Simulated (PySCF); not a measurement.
TcMe(NH3)O3, CH6NO3Tc (singlet state).
Bonds: Tc1–C2, Tc1–N6, Tc1–O10, Tc1–O11, Tc1–O12. Hydrogens: H3, H4, H5 on C2; H7, H8, H9 on N6.

Level of theory: PBE0-D3(BJ)/def2-SVP geometry optimisation, gas phase, def2 core potentials past Kr (PySCF).

How far are the bound atoms from Tc1?

5 atoms: O12 1.675 Å, O10 1.676 Å, O11 1.676 Å, C2 2.074 Å, N6 2.511 Å. The nearest atom not counted as bound is H3, at 2.64 Å (others tie with it).

List the angles at Tc1.

```json
{"angle": "C2–Tc1–N6", "degrees": "179.3", "distance of the outer atoms (Å)": "4.59"}
{"angle": "O10–Tc1–O11", "degrees": "118.0", "distance of the outer atoms (Å)": "2.87"}
{"angle": "O11–Tc1–O12", "degrees": "117.9", "distance of the outer atoms (Å)": "2.87"}
{"angle": "O10–Tc1–O12", "degrees": "117.8", "distance of the outer atoms (Å)": "2.87"}
{"angle": "C2–Tc1–O10", "degrees": "98.7", "distance of the outer atoms (Å)": "2.86"}
{"angle": "C2–Tc1–O11", "degrees": "98.4", "distance of the outer atoms (Å)": "2.85"}
{"angle": "C2–Tc1–O12", "degrees": "98.2", "distance of the outer atoms (Å)": "2.85"}
{"angle": "N6–Tc1–O10", "degrees": "82.0", "distance of the outer atoms (Å)": "2.82"}
{"angle": "N6–Tc1–O11", "degrees": "81.5", "distance of the outer atoms (Å)": "2.81"}
{"angle": "N6–Tc1–O12", "degrees": "81.3", "distance of the outer atoms (Å)": "2.80"}
```

What is the shape at Tc1?

Trigonal bipyramidal: τ5 = (β − α)/60° = 1.02 from the two widest angles, 179.3° and 118.0° (0 for a square pyramid, 1 for a trigonal bipyramid).

What are the other bond lengths?

C2–H3, C2–H4, C2–H5 1.099 Å; N6–H7, N6–H8, N6–H9 1.019 Å.

Point group: near C3v, missed by 0.11 Å at most; the miss may be what the optimiser left on a soft mode (C3 holds within 0.08 Å). Charge 0, singlet. Whether it is a minimum is left open (no frequencies).

Cost: the PBE0-D3(BJ)/def2-SVP geometry optimisation behind this (12 atoms in its input) took 92 s of wall time on one thread of Arm Neoverse V1, with a peak memory of 0.55 GiB. The host was shared with other jobs, which can slow a run.
